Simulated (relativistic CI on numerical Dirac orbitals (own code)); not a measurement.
**Radial parameters of Sg80+**

These numbers are calculated, not measured: Dirac-Coulomb-Breit CI, separate exchange-only KLI orbitals for each configuration, model QED (radiative potential, 1s self-energy scaled to tabulated hydrogen-like ionisation energies), unscaled Slater integrals (own radial code, finite nucleus).

Slater integrals F^k, G^k are unscaled and averaged over j, outside the closed core [Ne]; ζ comes from projecting the Hamiltonian with its Breit term on Σ l·s of the shell.

- 3s2 3p6 3d8: F^2(3d,3d) = 919450, F^4(3d,3d) = 593300, ζ(3d) = 1.2024e+06 cm⁻¹; <r>(3d) = 0.1107, <r^2>(3d) = 0.01422 (bohr units).
- 3s2 3p5 3d9: ζ(3p) = 1.0845e+07, F^2(3p,3d) = 808390, G^1(3p,3d) = 868460, G^3(3p,3d) = 574300, ζ(3d) = 1.197e+06 cm⁻¹; <r>(3p) = 0.1195, <r^2>(3p) = 0.01678, <r>(3d) = 0.1108, <r^2>(3d) = 0.01424 (bohr units).
- 3s2 3p4 3d10: F^2(3p,3p) = 790420, ζ(3p) = 1.0845e+07 cm⁻¹; <r>(3p) = 0.1196, <r^2>(3p) = 0.01679 (bohr units).

Task: Give the Racah parameters of the d shell in 3s2 3p6 3d8.

Result: B = F²/49 − 5F⁴/441 = 12037 cm⁻¹ and C = 35F⁴/441 = 47087 cm⁻¹.

Averages of the first 10 configurations, taken without configuration mixing, which lowers the lowest level and can move excited configurations by several eV; other configurations of the list can lie among them:

```json
{"Configuration": "3s2 3p6 3d8", "Parity": "even", "States": "45", "Average energy above the lowest level (eV)": "309.0"}
{"Configuration": "3s2 3p5 3d9", "Parity": "odd", "States": "60", "Average energy above the lowest level (eV)": "1810.9"}
{"Configuration": "3s2 3p4 3d10", "Parity": "even", "States": "15", "Average energy above the lowest level (eV)": "3325.9"}
{"Configuration": "3s 3p6 3d9", "Parity": "even", "States": "20", "Average energy above the lowest level (eV)": "3588.9"}
{"Configuration": "3p6 3d10", "Parity": "even", "States": "1", "Average energy above the lowest level (eV)": "6886.9"}
{"Configuration": "3s 3p5 3d10", "Parity": "odd", "States": "12", "Average energy above the lowest level (eV)": "5088.0"}
{"Configuration": "3s2 3p6 3d7 4s", "Parity": "even", "States": "240", "Average energy above the lowest level (eV)": "4210.2"}
{"Configuration": "3s2 3p6 3d7 4p", "Parity": "odd", "States": "720", "Average energy above the lowest level (eV)": "4887.3"}
{"Configuration": "3s2 3p4 3d9 4s", "Parity": "even", "States": "300", "Average energy above the lowest level (eV)": "7200.9"}
{"Configuration": "3s2 3p6 3d7 4d", "Parity": "even", "States": "1200", "Average energy above the lowest level (eV)": "5464.4"}
```

The run behind this took 0.82 s of wall time on one thread (processor not recorded).
